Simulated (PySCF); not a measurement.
PySCF input file for Al(F)2(OH)(SH2) (AlF₂H₃OS), SMILES S.[OH][Al]([F])[F] (of its parts, which are bonded in the computed structure), neutral, multiplicity 1, PBE/pcSseg-1. Coordinates come from a PBE0-D3(BJ)/def2-SVP optimisation. The structure was generated by enumeration; whether it is a known compound was not checked. Other conformers were not sampled.

```python
import numpy as np
from pyscf import gto, scf, dft
from pyscf.prop.nmr import rks as nmr

mol = gto.M(
    atom='''
    Al    0.49933862    0.35090356   -0.22419832
    F     0.06704863    1.73236528    0.60964497
    F     1.95293159   -0.33278504    0.21470065
    O    -0.10059025    0.12912575   -1.80977587
    H     0.41092487    0.25721189   -2.60928449
    S    -1.27950452   -1.08946724    0.73920737
    H    -1.93308164   -0.01212132    1.23192048
    H    -1.87227318   -1.00458891   -0.47627910
    ''',
    basis='pcSseg-1',
    charge=0,
    spin=0,
    max_memory=1600,
    verbose=3,
)
mf = dft.RKS(mol, xc='pbe')
mf.grids.level = 3
mf.conv_tol = 1e-10
mf.max_cycle = 100
mf.kernel()
n = nmr.NMR(mf)
n.verbose = 2
n.max_cycle_cphf = 60
sigma = n.kernel()
print('atom   isotropic/ppm   span/ppm')
for i, s in enumerate(sigma):
    w = np.linalg.eigvalsh((s + s.T) / 2)
    print(f'{mol.atom_symbol(i):2s}{i + 1:3d} {w.mean():14.3f} {w[2] - w[0]:11.3f}')
```

Output:

```
converged SCF energy = -916.938985450278
atom   isotropic/ppm   span/ppm
Al  1        485.289     111.639
F   2        329.994     151.850
F   3        343.278     126.741
O   4        305.904      72.370
H   5         30.362      23.115
S   6        664.609     226.272
H   7         28.552      15.659
H   8         27.822      16.511
```

Self-consistency was reached.
